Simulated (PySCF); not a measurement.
C4H9O2 (SMILES [CH2]OCC(C)O), doublet, at a GFN2-xTB geometry.

Input for PySCF:
```python
from pyscf import gto, scf, dft

mol = gto.M(
    atom='''
C     2.44429592   -1.02503628   -0.30093565
O     1.31720491   -0.30874313   -0.56583977
C     0.46397681   -0.08288066    0.52738845
C    -0.78368637    0.65746024    0.03894765
C    -1.61108653   -0.22008434   -0.89623149
O    -1.50290815    1.02973766    1.19642637
H     2.49044820   -1.62960395    0.58697247
H     3.00838206   -1.27513126   -1.17673703
H     0.96317964    0.52974000    1.29056499
H     0.16839632   -1.03268951    0.99436903
H    -0.45232858    1.55679033   -0.50523325
H    -1.98942224   -1.08474277   -0.35488689
H    -2.45322875    0.33792816   -1.30164553
H    -0.98643999   -0.55931603   -1.71727797
H    -2.34435957    1.41231493    0.92416785
''',
    basis='sto-3g',
    spin=1,
    verbose=4,
)

mf = dft.UKS(mol)
mf.xc = 'camb3lyp'
mf = mf.density_fit(auxbasis='def2-universal-jkfit')
mf.kernel()
```

**Question.** What does this run give for the HOMO energy, total energy, number of basis functions, <S^2>, Mulliken (on the basis functions themselves) charges in atom order, nuclear repulsion energy?

**Answer.** 
The HOMO energy comes out as -3.65 eV. The total energy comes out as -304.0415 Eh and the number of basis functions comes out as 39. The <S^2> is 0.752 and the Mulliken (on the basis functions themselves) charges in atom order is C1 -0.11, O2 -0.18, C3 -0.03, C4 0.04, C5 -0.25, O6 -0.29, H7 0.06, H8 0.07, H9 0.09, H10 0.08, H11 0.07, H12 0.08, H13 0.08, H14 0.09, H15 0.20. The nuclear repulsion energy is 250.9951 Eh.

These values belong to the state on which the SCF converged, which isn't shown to be the lowest.
